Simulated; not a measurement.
Trial structure: C2H4Ge (intended: SMILES [CH]1=[CH][GeH2]1), flat 2D drawing taken as the geometry; pre-relaxed with PBE0/def2-TZVP. The geometry shown is the pre-relaxed one.

```xyz
7

C     -0.6916    -0.8128     0.0000
C      0.6916    -0.8128     0.0000
Ge     0.0000     0.9650     0.0000
H     -1.3727    -1.6726     0.0000
H      1.3727    -1.6726     0.0000
H     -1.2071     2.0029     0.0000
H      1.2071     2.0029     0.0000
```
Charge 0, spin multiplicity 1.

Question: Describe the outcome of relaxing it with frozen-core MP2/def2-TZVP, restricted.

Answer: After 5 energy evaluations the energy has fallen by 0.19 kcal/mol and the intended bonds are there. The end point (C2v): first-order saddle, 1031i cm⁻¹. The lowest imaginary mode moves mainly H7, H6. The symmetry of the start probably held the run here.
Pushed off the saddle, the structure relaxes by a further 59.4 kcal/mol and now the bonds are those of the previous point (now against before: C–C 1.33 against 1.40 Å; Ge–H 1.52 against 1.58 Å; sorted bond angles differing by up to 32°; C–C–Ge–H torsions 102° against 0/180°). The end point (C2v): minimum.

Final geometry:
```xyz
7

C     -0.5589    -0.7906    -0.3624
C      0.5589    -0.7906     0.3624
Ge     0.0000     1.0022     0.0000
H     -1.2286    -1.5222    -0.7967
H      1.2286    -1.5222     0.7967
H     -0.6999     1.8117     1.0793
H      0.6999     1.8117    -1.0793
```

The multiplicity was held at 1; other spin states were not compared, and one may lie lower. Bonds are judged by distance (1.2 times the sum of covalent radii, 1.32 for bridging hydrogen, 1.5 where pieces are held stiffly; atoms across a flat four-ring of two O, N, S or halogen bridges, and doubly bridged s-block atoms, are not joined).
